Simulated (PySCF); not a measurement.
C$_{5}$H$_{5}$In, singlet, geometry from GFN2-xTB (such geometries of metal compounds can be far from the true shape) (all electrons, no relativity).

Input for PySCF:
```python
from pyscf import gto, scf, dft

mol = gto.M(
    atom='''
In    0.678884    0.066529   -0.696121
C    -0.461432   -1.123396    1.331011
C    -1.468465   -0.979072    0.362706
C    -1.744480    0.391061    0.224470
C    -0.908033    1.093527    1.107340
C    -0.115066    0.157541    1.791219
H    -0.107972   -2.058657    1.740288
H    -2.020906   -1.784503   -0.099078
H    -2.545217    0.818166   -0.361668
H    -0.956325    2.152550    1.315408
H     0.549975    0.374576    2.614488
''',
    basis='3-21g',
    charge=0,
    spin=0,
    verbose=5,
)

mf = dft.RKS(mol)
mf.xc = 'pbe'
mf.kernel()
```

Q: What does this run give for the Mulliken (on the basis functions themselves) charges in atom order, HOMO-LUMO gap, number of basis functions?

A: 
- Mulliken (on the basis functions themselves) charges in atom order: In1 0.38, C2 -0.27, C3 -0.27, C4 -0.27, C5 -0.27, C6 -0.27, H7 0.20, H8 0.20, H9 0.20, H10 0.20, H11 0.20
- HOMO-LUMO gap: 4.64 eV
- number of basis functions: 86
